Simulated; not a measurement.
Values are calculated unless marked as measured or tabulated.
Effect of the nuclear size on neutral protactinium, [Rn] 5f2 6d1 7s2. Level of theory: Dirac Kohn-Sham, relativistic LDA (MacDonald-Vosko exchange, VWN5 correlation), spin-unpolarised, spherical densities, finite nucleus; open shells fill j = l - 1/2 first; Fermi nuclear charge, rms radius 5.6995 fm (a radial shooting solver on a logarithmic mesh with Libxc functionals). The rms radius is varied about that value; shifts are against it.

rms radius (fm) = 4.5995: total energy shift (eV) -114; density at nucleus (e/bohr^3) 6.328e+06; 1s1/2 shift (meV) -43800; 2s1/2 shift (meV) -7300; 6s1/2 shift (meV) -20.7; 6p1/2 shift (meV) 1.35; 7s1/2 shift (meV) -1.53; 5f5/2 shift (meV) 3.71; 7p1/2 (empty) shift (meV) 0.699
rms radius (fm) = 5.443: total energy shift (eV) -27.4; density at nucleus (e/bohr^3) 5.767e+06; 1s1/2 shift (meV) -10600; 2s1/2 shift (meV) -1760; 6s1/2 shift (meV) -5.00; 6p1/2 shift (meV) 0.324; 7s1/2 shift (meV) -0.370; 5f5/2 shift (meV) 0.896; 7p1/2 (empty) shift (meV) 0.169
rms radius (fm) = 5.6995: total energy shift (eV) 0; density at nucleus (e/bohr^3) 5.623e+06; 1s1/2 shift (meV) 0.000; 2s1/2 shift (meV) 0.000; 6s1/2 shift (meV) 0.000; 6p1/2 shift (meV) 0.000; 7s1/2 shift (meV) 0.000; 5f5/2 shift (meV) 0.000; 7p1/2 (empty) shift (meV) 0.000
rms radius (fm) = 6.1897: total energy shift (eV) 54.0; density at nucleus (e/bohr^3) 5.373e+06; 1s1/2 shift (meV) 20900; 2s1/2 shift (meV) 3470; 6s1/2 shift (meV) 9.84; 6p1/2 shift (meV) -0.636; 7s1/2 shift (meV) 0.728; 5f5/2 shift (meV) -1.76; 7p1/2 (empty) shift (meV) -0.332
rms radius (fm) = 6.7767: total energy shift (eV) 121; density at nucleus (e/bohr^3) 5.11e+06; 1s1/2 shift (meV) 46800; 2s1/2 shift (meV) 7790; 6s1/2 shift (meV) 22.1; 6p1/2 shift (meV) -1.42; 7s1/2 shift (meV) 1.63; 5f5/2 shift (meV) -3.96; 7p1/2 (empty) shift (meV) -0.746

Slopes of the eigenvalues against <r^2> in GHz/fm^2, as finite differences over the two radii next to the reference (eigenvalue slopes, not the field-shift constants of lines): 1s1/2 876000, 2s1/2 146000, 6s1/2 413, 6p1/2 -26.7, 7s1/2 30.6, 5f5/2 -74.1, 7p1/2 (empty) -14.0.

Time and hardware: 5 timed runs behind this took 0.29 to 0.3 s of wall time each (median 0.29 s), on one thread (processor not recorded).
